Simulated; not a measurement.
Reactions of CH₄NO₂P, SMILES `OC(O)=NP`.

Computed with an electronic-structure code on PBE0-D4/def2-TZVP structures; ΔE is electronic, products minus reactants. CCSD(T)/CBS adds triple-zeta CCSD(T) − MP2 to the extrapolated MP2 energy (def2 sets, frozen cores). DFT in def2-TZVPP. For Ga outer-core shells are correlated without core-valence functions, which leaves a few kJ/mol of doubt a bond. Scalar relativity is left out up to krypton. Each species was taken in one conformer, which may not be the lowest.

| reaction | ωB97X-V (eV) | CCSD/CBS(def2) (eV) | B2PLYP (eV) |
| --- | --- | --- | --- |
| `OC(O)=NP` + `CC[SiH3]` → `CC[SiH2]P` + `N=C(O)O` | -0.33 | -0.38 | -0.31 |
| `OC(O)=NP` + `C[SiH2][GaH2]` → `P[SiH2][GaH2]` + `CN=C(O)O` | 0.30 | 0.28 | 0.32 |
| `OC(O)=NP` + `[CH3][AlH][SiH3]` → `[SiH3][AlH][PH2]` + `CN=C(O)O` | 0.04 | 0.02 | 0.06 |
| `OC(O)=NP` + `C[SiH2]N` → `N[SiH2]P` + `CN=C(O)O` | 0.41 | 0.41 | 0.44 |
| `OC(O)=NP` + `C[Si](C)(C)O` → `C[Si](C)(O)P` + `CN=C(O)O` | 0.43 | 0.43 | 0.46 |
| `OC(O)=NP` + `C[SiH2][SiH2]O` → `O[SiH2][SiH2]P` + `CN=C(O)O` | 0.29 | 0.27 | 0.31 |
| `OC(O)=NP` + `C1N[SiH2]1` → `PN1C[SiH2]1` + `N=C(O)O` | -0.08 | -0.12 | -0.09 |
| `OC(O)=NP` + CH₃NH₂ → `CNP` + `N=C(O)O` | 0.10 | 0.07 | 0.10 |
| `OC(O)=NP` + `CSC` → `CSP` + `CN=C(O)O` | 0.05 | 0.02 | 0.04 |
| `OC(O)=NP` + `N[SiH2]F` → `F[SiH2]NP` + `N=C(O)O` | 0.11 | 0.07 | 0.11 |

(1) Give the CCSD(T)/CBS values in the same order. (Best estimate.)

Largest T1 diagnostic: 0.014, for `[SiH3][AlH][PH2]`.

Answers

(1) The calculation gave: -0.38, 0.28, 0.02, 0.41, 0.42, 0.27, -0.09, 0.10, 0.02, 0.10 eV.

Wall-clock times of runs on species here (7 to 15 atoms): PBE0-D4/def2-TZVPP single point (23 runs), 1.1 to 9 s each on 2 to 4 threads; PBE0-D4/def2-TZVP vibrational analysis (21 runs), 25 s to 3.8 min each on 2 to 4 threads, plus one NVIDIA H100 GPU for one of the runs. They ran on various AMD EPYC, Arm Neoverse and Intel Xeon processors (where recorded). Some hosts and some GPUs were shared with other jobs. The program was a development build.
